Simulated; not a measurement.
All-electron atom: the osmium ion Os+ in [Xe] 4f14 5d6 6s1. Calculated with a radial shooting solver on a logarithmic mesh with Libxc functionals: scalar-relativistic Kohn-Sham, SCAN, spin-polarised, spherical densities, finite nucleus; open shells are filled with parallel spins first (spin-orbit coupling, left out, can overturn this in heavy ions); meta-GGA in the generalised Kohn-Sham scheme; Fermi nuclear charge, rms radius 5.4126 fm.

Radial electron density D(r) = 4 pi r^2 rho(r):

```
   r/bohr * D(r) (the largest magnitude, 141, reaches the edge; | marks zero)
0.0007673 | *
0.0008933 |  *
  0.00104 |   *
 0.001211 |    *
 0.001409 |     *
 0.001641 |      *
  0.00191 |        *
 0.002224 |          *
 0.002589 |            *
 0.003014 |               *
 0.003508 |                  *
 0.004084 |                     *
 0.004755 |                         *
 0.005535 |                            *
 0.006444 |                                *
 0.007442 |                                   *
 0.008664 |                                     *
  0.01009 |                                       *
  0.01174 |                                        *
  0.01367 |                                       *
  0.01591 |                                      *
  0.01853 |                                    *
  0.02157 |                                   *
  0.02511 |                                   *
  0.02923 |                                      *
  0.03403 |                                          *
  0.03961 |                                               *
  0.04612 |                                                    *
  0.05369 |                                                      *
   0.0625 |                                                     *
  0.07276 |                                                *
  0.08471 |                                           *
  0.09861 |                                         *
   0.1148 |                                            *
   0.1336 |                                                *
   0.1556 |                                                  *
   0.1811 |                                             *
   0.2109 |                                     *
   0.2455 |                            *
   0.2858 |                          *
   0.3327 |                            *
   0.3873 |                               *
   0.4509 |                             *
   0.5249 |                       *
   0.6111 |                *
   0.7114 |           *
   0.8281 |        *
   0.9564 |      *
    1.113 |     *
    1.296 |    *
    1.509 |  *
    1.757 | *
    2.045 |*
    2.381 |*
    2.772 |*
    3.227 *
    3.756 *
    4.373 *
    5.091 *
    5.926 *
    6.899 *
    8.032 *
```

D(r) has 4 maxima, at r = 0.0119, 0.0546, 0.152, 0.400 bohr, and minima at 0.0230, 0.0986, 0.283 bohr, inside which lie 1.90, 11.08, 29.96 electrons.

Time and hardware: the run behind this took 0.36 s of wall time on one thread (processor not recorded).
